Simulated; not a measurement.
Og I, 118 electrons, occupied as [Rn] 5f14 6d10 7s2 7p6 (a chosen configuration; the ground configuration is not known).

Method: non-relativistic Kohn-Sham, B86b exchange with PBE correlation, spin-polarised, spherical densities, point nucleus; relativity is left out, which matters for an element this heavy; computed with a radial shooting solver on a logarithmic mesh with Libxc functionals.

Energy parts (eV):
part                       energy
total                 -1260750.44
kinetic                1260557.29
electron-nucleus      -2982780.76
Hartree                 479247.38
exchange-correlation    -17774.35

Orbitals (lengths in bohr, moments of r in powers of bohr; r(90%) holds 90 % of the orbital's charge):
| orbital | occ. | eigenvalue (eV) | r(90%) |
|---|---|---|---|
| 1s | 2 | -168446.7 | 0.0227 |
| 2s | 2 | -30755.90 | 0.0811 |
| 2p | 6 | -29993.21 | 0.0718 |
| 3s | 2 | -8458.755 | 0.188 |
| 3p | 6 | -8065.046 | 0.181 |
| 3d | 10 | -7328.679 | 0.161 |
| 4s | 2 | -2480.910 | 0.376 |
| 4p | 6 | -2283.811 | 0.375 |
| 4d | 10 | -1912.597 | 0.369 |
| 4f | 14 | -1388.129 | 0.347 |
| 5s | 2 | -658.7429 | 0.714 |
| 5p | 6 | -569.6726 | 0.732 |
| 5d | 10 | -406.3188 | 0.774 |
| 5f | 14 | -192.1950 | 0.871 |
| 6s | 2 | -132.4536 | 1.42 |
| 6p | 6 | -99.7915 | 1.52 |
| 6d | 10 | -45.2598 | 1.82 |
| 7s | 2 | -14.8744 | 3.38 |
| 7p | 6 | -7.3240 | 4.09 |

The highest occupied level is 7p at -7.324 eV. Virial ratio -V/T = 2.00015. The density falls to 0.001 e/bohr^3 at r = 4.90 bohr. The electron density at the nucleus is 1.196e+06 e/bohr^3.

Timing: the run behind this needed 0.22 s of wall time on one thread (processor not recorded).
